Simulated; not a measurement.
Trend from Tl4+ to U4+: ionisation energy by Delta-SCF between NIST ground configurations, and size. Calculated with a radial shooting solver on a logarithmic mesh with Libxc functionals: scalar-relativistic Kohn-Sham, LDA (Slater exchange, Perdew-Wang correlation), spin-unpolarised, spherical densities, point nucleus.

| species | configuration | IE (eV) | NIST (eV) | kind | -e(HOMO) (eV) | outermost | <r> outermost (bohr) | r at 0.001 e/bohr^3 (bohr) |
|---|---|---|---|---|---|---|---|---|
| Tl4+ | [Xe] 4f14 5d9 | 67.650 | 62.6 | exp. | 59.729 (5d) | 5d | 1.30 | 3.04 |
| Pb4+ | [Xe] 4f14 5d10 | 70.049 | 68.8 | semi-emp. | 61.940 (5d) | 5d | 1.26 | 3.00 |
| Bi4+ | [Xe] 4f14 5d10 6s1 | 57.062 | 54.86 | exp. | 51.453 (6s) | 6s | 1.94 | 3.19 |
| Po4+ | [Hg] | 60.211 | 57 | theory | 54.372 (6s) | 6s | 1.88 | 3.27 |
| At4+ | [Hg] 6p1 | 47.534 | 50.390 | semi-emp. | 42.485 (6p) | 6p | 2.16 | 3.47 |
| Rn4+ | [Hg] 6p2 | 50.382 | 53 | theory | 45.116 (6p) | 6p | 2.08 | 3.54 |
| Fr4+ | [Hg] 6p3 | 53.150 | 50 | theory | 47.692 (6p) | 6p | 2.01 | 3.56 |
| Ra4+ | [Hg] 6p4 | 55.874 | 53 | theory | 50.236 (6p) | 6p | 1.93 | 3.55 |
| Ac4+ | [Hg] 6p5 | 58.573 | 55 | theory | 52.761 (6p) | 6p | 1.87 | 3.53 |
| Th4+ | [Rn] | 61.256 | 58 | theory | 55.275 (6p) | 6p | 1.81 | 3.49 |
| Pa4+ | [Rn] 5f1 | 45.728 | 44.3 | theory | 38.238 (5f) | 6p | 1.77 | 3.46 |
| U4+ | [Rn] 5f2 | 47.695 | 46 | theory | 40.039 (5f) | 6p | 1.73 | 3.43 |

Reference values: NIST Atomic Spectra Database (exp. = measured, semi-emp. = semi-empirical, theory = theoretical value adopted there). Spin polarisation and multiplet splitting are left out, so open shells lie too high by an amount that depends on their filling. Spin-orbit splitting is averaged out at the scalar-relativistic level.

Beside tabulated values, note that spin-unpolarised runs miss the spin-polarisation part of the exchange energy of open shells, and scalar-relativistic runs lack spin-orbit coupling.

Timing: 24 timed runs behind this needed 0.14 to 0.17 s of wall time each (median 0.15 s), on one thread (processor not recorded).
